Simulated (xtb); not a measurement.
xtb input (GFN-FF):

```bash
xtb mol.xyz --gfnff --opt tight --chrg 0 --uhf 0
```
mol.xyz:
```
3

F     -0.00000000    -0.00000000    -1.19889826
B      0.00000000     0.00000000     0.08714772
O      0.00000000     0.00000000     1.29429322
```

End of the output:

```
         :::::::::::::::::::::::::::::::::::::::::::::::::::::
         ::                     SUMMARY                     ::
         :::::::::::::::::::::::::::::::::::::::::::::::::::::
         :: total energy              -0.343192543449 Eh    ::
         :: gradient norm              0.000116083914 Eh/a0 ::
         ::.................................................::
         :: bond energy               -0.279462704803 Eh    ::
         :: angle energy               0.000000000000 Eh    ::
         :: torsion energy             0.000000000000 Eh    ::
         :: repulsion energy           0.031945553513 Eh    ::
         :: electrostat energy        -0.095224387708 Eh    ::
         :: dispersion energy         -0.000451004452 Eh    ::
         :: HB energy                  0.000000000000 Eh    ::
         :: XB energy                  0.000000000000 Eh    ::
         :: bonded atm energy          0.000000000000 Eh    ::
         :: external energy            0.000000000000 Eh    ::
         :: add. restraining           0.000000000000 Eh    ::
         :: total charge               0.000000000000 e     ::
         :::::::::::::::::::::::::::::::::::::::::::::::::::::

           -------------------------------------------------
          |                Property Printout                |
           -------------------------------------------------

molecular dipole:
                 x           y           z       tot (Debye)
 q only:       -0.000       0.000      -0.217       0.551
           -------------------------------------------------
          |                Geometry Summary                 |
           -------------------------------------------------

      molecular mass/u    :       45.8088361
   center of mass at/Å    :        0.0000000      -0.0000000      -0.0275522
  moments of inertia/u·Å² :        0.4202714E-17   0.5494143E+02   0.5494143E+02
rotational constants/cm⁻¹ :        0.4011130E+19   0.3068291E+00   0.3068291E+00

 * 2 selected distances

     #   Z          #   Z                                           value/Å
     1   9 F        2   5 B                                       1.3190140 (max)
     2   5 B        3   8 O                                       1.1905292 (min)

 * 2 distinct bonds (by element types)

   Z      Z             #   av. dist./Å        max./Å        min./Å
   5 B    8 O           1     1.1905292     1.1905292     1.1905292
   5 B    9 F           1     1.3190140     1.3190140     1.3190140

optimized geometry written to: xtbopt.xyz

           -------------------------------------------------
          | TOTAL ENERGY               -0.343192543449 Eh   |
          | GRADIENT NORM               0.000116083914 Eh/α |
           -------------------------------------------------
########################################################################
[WARNING] Runtime exception occurred
-1- gfnff_setup: Could not read topology file.
########################################################################

------------------------------------------------------------------------
------------------------------------------------------------------------
 total:
 SCF:
Note: The following floating-point exceptions are signalling: IEEE_UNDERFLOW_FLAG IEEE_DENORMAL
normal termination of xtb
 ANC optimizer:
```
